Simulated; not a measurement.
Polarisability of neutral mendelevium, [Rn] 5f13 7s2, at imaginary frequency. Method: scalar-relativistic Kohn-Sham, LDA (Slater exchange, Perdew-Wang correlation), spin-polarised, spherical densities, finite nucleus; open shells are filled with parallel spins first (spin-orbit coupling, left out, can overturn this in heavy ions); Fermi nuclear charge, rms radius 5.89 fm (estimated from 0.836 A^(1/3) + 0.57 fm); computed with a radial shooting solver on a logarithmic mesh with Libxc functionals. Response by self-consistent Sternheimer equations with the Hartree and adiabatic LDA kernel, the relativistic mass of each level held fixed and spin-orbit coupling left out.

| w (hartree) | alpha1(iw) (bohr^3) |
|---|---|
| 0.00266 | 105.2 |
| 0.0143 | 104.3 |
| 0.0360 | 99.54 |
| 0.0697 | 87.06 |
| 0.118 | 66.95 |
| 0.186 | 45.68 |
| 0.280 | 29.14 |
| 0.413 | 18.36 |
| 0.605 | 11.79 |
| 0.892 | 7.691 |
| 1.35 | 4.914 |
| 2.12 | 2.904 |
| 3.59 | 1.476 |
| 6.94 | 0.5661 |
| 17.5 | 0.1254 |

Static values: alpha1 = 105.2 bohr^3 (15.59 angstrom^3; uncoupled 184.1). C6 = 1417, triple-dipole C9 = 104500 atomic units. One-pole (London) frequency 4 C6 / (3 alpha1^2) = 0.171 hartree, against 0.157 for minus the highest occupied eigenvalue. Recommended static value: 109 bohr^3 (Schwerdtfeger and Nagle, 2023 table).

The run behind this needed 3 s on one thread (processor not recorded).
